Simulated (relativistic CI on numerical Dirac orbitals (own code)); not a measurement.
Line list: Forbidden lines, Rf XXIX

Method of calculation: Dirac-Coulomb-Breit CI, KLI orbitals optimised for each configuration, model QED (radiative potential, 1s self-energy scaled to tabulated hydrogen-like ionisation energies), unscaled Slater integrals (own radial code, finite nucleus).

CI space (outside the closed core [Kr] 4d10): 4f¹⁴5s²5p⁶5d⁸, 4f¹⁴5s²5p⁶5d⁷5f, 4f¹⁴5s²5p⁵5d⁹, 4f¹⁴5s²5p⁶5d⁷6s, 4f¹⁴5s²5p⁶5d⁷5g, 4f¹⁴5s²5p⁵5d⁸5f, 4f¹⁴5s5p⁶5d⁹, 4f¹⁴5s²5p⁶5d⁷6p, 4f¹⁴5s²5p⁶5d⁶5f6s, 4f¹⁴5s²5p⁵5d⁸5g, 4f¹⁴5s5p⁶5d⁸5f, 4f¹⁴5s²5p⁶5d⁶6s6p, 4f¹⁴5s²5p⁶5d⁷6d, 4f¹⁴5s²5p⁵5d⁸6s, 4f¹⁴5s²5p⁶5d⁷6f, 4f¹⁴5s²5p⁶5d⁷7p, 4f¹⁴5s²5p⁵5d⁸6d, 4f¹³5s²5p⁶5d⁹, 4f¹⁴5p⁶5d⁹5f, 4f¹⁴5s²5p⁶5d⁶6s², 4f¹⁴5s²5p⁶5d⁵5f6s², 4f¹⁴5s²5p⁶5d⁵5g6s², 4f¹⁴5s²5p⁵5d⁶5f6s², 4f¹⁴5p⁶5d¹⁰, 4f¹⁴5p⁵5d¹⁰5f, 4f¹⁴5p⁶5d⁹6s, 4f¹⁴5p⁵5d¹⁰6s, 4f¹⁴5p⁵5d⁹5f6s. Double excitations out of closed p, d and f shells are left out; levels of such configurations are missing from the list, as are those of other unlisted configurations, and high levels can miss mixing partners. These lack a partner that the ground configuration has and come out too high: 4f¹⁴5s²5p⁵5d⁸5g, 4f¹⁴5s²5p⁵5d⁸6d.

```
λ vac (nm)                      Lower                       Upper  Type   A (s⁻¹)  E lower (cm⁻¹)  E upper (cm⁻¹)
    6.3762      4f¹⁴5s²5p⁶5d⁸ ³F4 [1]   4f¹⁴5s²5p⁶5d⁷5f ³I°6 [82]    M2  5.42e+03               0         1568327
    6.4439      4f¹⁴5s²5p⁶5d⁸ ³F4 [1]   4f¹⁴5s²5p⁶5d⁷5f ⁵G°6 [75]    M2  6.51e+03               0         1551867
    6.4954      4f¹⁴5s²5p⁶5d⁸ ³F4 [1]    4f¹⁴5s²5p⁶5d⁷6s ¹D2 [67]    E2  1.54e+07               0         1539561
    6.5245      4f¹⁴5s²5p⁶5d⁸ ³F4 [1]   4f¹⁴5s²5p⁶5d⁷5f ⁵I°6 [61]    M2  3.22e+03               0         1532678
    6.5431      4f¹⁴5s²5p⁶5d⁸ ³F4 [1]    4f¹⁴5s²5p⁶5d⁷6s ³D3 [59]    E2  2.31e+07               0         1528331
    6.5828      4f¹⁴5s²5p⁶5d⁸ ¹D2 [2]    4f¹⁴5s²5p⁶5d⁷6s ¹D2 [67]    E2  2.36e+07           20458         1539561
    6.6091      4f¹⁴5s²5p⁶5d⁸ ³F4 [1]    4f¹⁴5s²5p⁶5d⁷6s ³P2 [53]    E2  1.91e+07               0         1513075
    6.6319      4f¹⁴5s²5p⁶5d⁸ ¹D2 [2]    4f¹⁴5s²5p⁶5d⁷6s ³D3 [59]    E2  1.93e+06           20458         1528331
    6.6674      4f¹⁴5s²5p⁶5d⁸ ¹D2 [2]    4f¹⁴5s²5p⁶5d⁷6s ³P1 [56]    E2  5.01e+07           20458         1520300
    6.6792      4f¹⁴5s²5p⁶5d⁸ ³F4 [1]    4f¹⁴5s²5p⁶5d⁷6s ³F4 [49]    E2  4.84e+07               0         1497178
    6.6996      4f¹⁴5s²5p⁶5d⁸ ¹D2 [2]    4f¹⁴5s²5p⁶5d⁷6s ³P2 [53]    E2  1.09e+07           20458         1513075
    6.7641      4f¹⁴5s²5p⁶5d⁸ ³F4 [1]    4f¹⁴5s²5p⁶5d⁷6s ⁵F5 [46]    E2  1.12e+07               0         1478388
    6.7718      4f¹⁴5s²5p⁶5d⁸ ¹D2 [2]    4f¹⁴5s²5p⁶5d⁷6s ³F4 [49]    E2  1.54e+07           20458         1497178
    6.8100      4f¹⁴5s²5p⁶5d⁸ ³P0 [3]    4f¹⁴5s²5p⁶5d⁷6s ¹D2 [67]    E2  1.73e+07           71124         1539561
    6.9373      4f¹⁴5s²5p⁶5d⁸ ³F4 [1]   4f¹⁴5s²5p⁶5d⁷5f ³H°6 [37]    M2  2.92e+03               0         1441488
    7.2213      4f¹⁴5s²5p⁶5d⁸ ³F4 [1]   4f¹⁴5s²5p⁶5d⁷5f ³H°6 [23]    M2  4.48e+04               0         1384787
    7.2735      4f¹⁴5s²5p⁶5d⁸ ¹G4 [7]   4f¹⁴5s²5p⁶5d⁷5f ³H°6 [99]    M2  2.51e+04          214087         1588937
    7.3948      4f¹⁴5s²5p⁶5d⁸ ³F4 [1]   4f¹⁴5s²5p⁶5d⁷5f ⁵G°6 [16]    M2  7.57e+03               0         1352296
    43.954      4f¹⁴5s²5p⁶5d⁸ ³P1 [6]       4f¹⁴5s²5p⁶5d⁸ ¹S0 [9]    M1  3.03e+05          210332          437841
    46.710      4f¹⁴5s²5p⁶5d⁸ ³F4 [1]       4f¹⁴5s²5p⁶5d⁸ ¹G4 [7]    M1  4.00e+04               0          214087
    47.620  4f¹⁴5s²5p⁶5d⁷5f ³I°7 [19]   4f¹⁴5s²5p⁶5d⁷5f ³I°6 [82]    M1  1.29e+04         1358329         1568327
    48.984  4f¹⁴5s²5p⁶5d⁷5f ³H°6 [23]   4f¹⁴5s²5p⁶5d⁷5f ³H°6 [99]    M1  1.61e+04         1384787         1588937
    49.794  4f¹⁴5s²5p⁶5d⁷5f ⁵I°8 [24]   4f¹⁴5s²5p⁶5d⁷5f ³L°9 [98]    M1  7.09e+03         1387274         1588100
    50.036  4f¹⁴5s²5p⁶5d⁷5f ⁵I°8 [24]   4f¹⁴5s²5p⁶5d⁷5f ³K°7 [96]    M1  2.84e+04         1387274         1587131
    50.565      4f¹⁴5s²5p⁶5d⁸ ³F3 [4]       4f¹⁴5s²5p⁶5d⁸ ³F2 [8]    M1  1.67e+05          180202          377966
    50.572  4f¹⁴5s²5p⁶5d⁷5f ⁵H°7 [27]  4f¹⁴5s²5p⁶5d⁷5f ³I°6 [101]    M1  4.72e+04         1398764         1596501
    51.477  4f¹⁴5s²5p⁶5d⁷5f ⁵G°5 [14]   4f¹⁴5s²5p⁶5d⁷5f ⁵I°6 [61]    M1  7.52e+03         1338416         1532678
    52.206  4f¹⁴5s²5p⁶5d⁷5f ⁵G°6 [16]   4f¹⁴5s²5p⁶5d⁷5f ³K°6 [70]    M1  4.33e+04         1352296         1543844
    52.252  4f¹⁴5s²5p⁶5d⁷5f ⁵I°8 [24]   4f¹⁴5s²5p⁶5d⁷5f ⁵I°8 [89]    M1  7.36e+04         1387274         1578653
    52.667      4f¹⁴5s²5p⁶5d⁸ ¹D2 [2]       4f¹⁴5s²5p⁶5d⁸ ³P1 [6]    M1  6.54e+04           20458          210332
    53.088  4f¹⁴5s²5p⁶5d⁷5f ⁵H°7 [27]   4f¹⁴5s²5p⁶5d⁷5f ³K°7 [96]    M1  2.40e+04         1398764         1587131
    53.904  4f¹⁴5s²5p⁶5d⁷5f ³I°7 [19]   4f¹⁴5s²5p⁶5d⁷5f ³K°6 [70]    M1  1.59e+04         1358329         1543844
    54.283  4f¹⁴5s²5p⁶5d⁷5f ³I°7 [19]   4f¹⁴5s²5p⁶5d⁷5f ³L°7 [69]    M1  6.11e+04         1358329         1542550
    55.008  4f¹⁴5s²5p⁶5d⁷5f ⁵I°8 [24]   4f¹⁴5s²5p⁶5d⁷5f ⁵I°7 [84]    M1  9.48e+04         1387274         1569064
    55.240      4f¹⁴5s²5p⁶5d⁸ ¹D2 [2]       4f¹⁴5s²5p⁶5d⁸ ³P2 [5]    M1  7.86e+04           20458          201485
    55.438  4f¹⁴5s²5p⁶5d⁷5f ⁵G°6 [16]   4f¹⁴5s²5p⁶5d⁷5f ⁵I°6 [61]    M1  2.29e+04         1352296         1532678
    55.493      4f¹⁴5s²5p⁶5d⁸ ³F4 [1]       4f¹⁴5s²5p⁶5d⁸ ³F3 [4]    M1  1.29e+05               0          180202
    56.663      4f¹⁴5s²5p⁶5d⁸ ³P2 [5]       4f¹⁴5s²5p⁶5d⁸ ³F2 [8]    M1  4.85e+04          201485          377966
    57.356  4f¹⁴5s²5p⁶5d⁷5f ³I°7 [19]   4f¹⁴5s²5p⁶5d⁷5f ⁵I°6 [61]    M1  9.55e+04         1358329         1532678
    58.720  4f¹⁴5s²5p⁶5d⁷5f ⁵H°7 [27]   4f¹⁴5s²5p⁶5d⁷5f ⁵I°7 [84]    M1  2.33e+04         1398764         1569064
    59.851  4f¹⁴5s²5p⁶5d⁷5f ³H°6 [23]   4f¹⁴5s²5p⁶5d⁷5f ⁵G°6 [75]    M1  3.01e+04         1384787         1551867
    59.985  4f¹⁴5s²5p⁶5d⁷5f ³G°5 [34]   4f¹⁴5s²5p⁶5d⁷5f ³H°6 [99]    M1  1.55e+04         1422228         1588937
    62.600      4f¹⁴5s²5p⁶5d⁸ ¹D2 [2]       4f¹⁴5s²5p⁶5d⁸ ³F3 [4]    M1  9.11e+03           20458          180202
    65.316  4f¹⁴5s²5p⁶5d⁷5f ⁵H°7 [27]   4f¹⁴5s²5p⁶5d⁷5f ⁵G°6 [75]    M1  3.65e+04         1398764         1551867
    71.835      4f¹⁴5s²5p⁶5d⁸ ³P0 [3]       4f¹⁴5s²5p⁶5d⁸ ³P1 [6]    M1  2.49e+04           71124          210332
```

Terms are leading LS components. Brackets give the number of a level in order of energy, since labels repeat. The list gives strong lines, with weight on those to low levels, among the lowest 400 of 6996 levels, so that lines to higher ones, which can be the strongest, are missing. Levels whose partners in the same complex of configurations lie outside the list can be far off, and so can their lines. Rates are taken at the computed energies, electric ones in the length gauge.

At this charge energies of transitions that change n are usually good to better than 1 %, and those within a shell (Δn = 0) to a few per cent. Terms inside the open d or f shell come out 10 to 20 % too wide with unscaled integrals.

LS names give the leading component of a level, which can be under half, so a name can repeat, a term be missing and a line seem to break the LS rules.

The calculation behind this took 9 s on one thread of AMD EPYC 7B13 (Zen 3). The host was shared, so the time is rough.
